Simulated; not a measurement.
Consider the substitution at a C–Al bond: `C[CH](C)[AlH][SH]` + `[OH][GaH][F]` → `CC(C)[O][GaH][F]` + `[AlH2][SH]`.

Gas-phase electronic energies from the program, PBE0-D4/def2-TZVP geometries. CCSD(T)/CBS is the MP2 limit (def2-TZVPP, def2-QZVPP) plus CCSD(T) − MP2 in def2-TZVPP, frozen cores. This one scheme is used for every species. DFT in def2-TZVPP. B3LYP here is the variant with VWN-RPA as its local correlation; programs differ in this. For Ga outer-core shells are correlated without core-valence functions, which leaves a few kJ/mol of doubt a bond. Scalar relativity is left out up to krypton. Each species was taken in one conformer, which may not be the lowest.

`C[CH](C)[AlH][SH]`:

```xyz
14

C     0.048   -1.569   -0.608
C    -0.310   -0.085   -0.485
C    -1.201    0.172    0.726
Al    1.324    1.009   -0.553
S     1.824    2.413    1.049
H     0.606   -1.922    0.266
H     0.658   -1.780   -1.492
H    -0.854   -2.188   -0.679
H    -0.872    0.193   -1.389
H    -2.106   -0.445    0.690
H    -1.521    1.215    0.793
H    -0.687   -0.074    1.661
H     2.373    0.926   -1.738
H     0.718    2.134    1.760
```

`[OH][GaH][F]`:

Z-matrix (Å, degrees):
```
Ga
O 1 1.771
F 1 1.746 2 111.1
H 1 1.545 2 128.8 3 180.0
H 2 0.959 1 114.5 3 -180.0
```

`CC(C)[O][GaH][F]`:

Cartesian coordinates in Å:
```
C 1.376 -0.621 -0.133
C 0.227 0.120 -0.788
C -1.038 -0.715 -0.838
O -0.009 1.366 -0.149
Ga -0.512 1.592 1.528
F -0.737 0.126 2.478
H 2.266 0.011 -0.098
H 1.110 -0.915 0.887
H 1.623 -1.527 -0.691
H 0.516 0.379 -1.814
H -1.850 -0.150 -1.301
H -1.341 -1.012 0.171
H -0.880 -1.625 -1.423
H -0.753 2.970 2.171
```

`[AlH2][SH]`:

Z-matrix (Å, degrees):
```
Al
S 1 2.181
H 1 1.579 2 116.5
H 1 1.581 2 118.9 3 -180.0
H 2 1.344 1 93.7 3 180.0
```

| level | ΔE (kcal/mol) | difference from CCSD(T)/CBS |
| --- | --- | --- |
| PBE-D4 | 10.7 | 0.1 |
| r2SCAN-D4 | 9.9 | -0.7 |
| B3LYP-D4 | 9.0 | -1.6 |
| ωB97X-V | 8.6 | -2.0 |
| B2PLYP | 10.0 | -0.6 |
| PBE0 | 11.0 | 0.4 |
| MP2/def2-TZVPP | 11.9 | 1.3 |
| CCSD/def2-TZVPP | 9.6 | -1.0 |
| CCSD(T)/def2-TZVPP | 9.8 | -0.8 |
| HF/CBS(def2) | 7.0 | -3.6 |
| CCSD(T)/CBS | 10.6 | 0 |

Largest T1 diagnostic among the species: 0.015.

In def2-TZVPP, CCSD(T) changes the Hartree–Fock value by +3.1 kcal/mol (the triples alone add +0.2 kcal/mol) and MP2 changes it by +5.2 kcal/mol.

CCSD(T)/CBS has its own doubt, a few kJ/mol and more with outer-core shells, so smaller differences from it don't rank the levels.

Wall-clock times of runs on species here (5 to 14 atoms): PBE-D4/def2-TZVPP single point (4 runs), 1.6 to 4 s each on 2 to 4 threads, plus one NVIDIA H100 GPU for one of the runs; r2SCAN-D4/def2-TZVPP single point (4 runs), 2.7 to 7.5 s each on 2 to 4 threads, plus one NVIDIA H100 GPU for one of the runs; CCSD(T)/def2-TZVPP single point (4 runs), 5.5 s to 15 min each on 2 to 4 threads, plus one NVIDIA H100 GPU for one of the runs; CCSD(T)/def2-QZVPP single point, 59 s on 2 threads. They ran on AMD EPYC 7R13 or Arm Neoverse V1 (where recorded). Some hosts and some GPUs were shared with other jobs. The program was a development build.
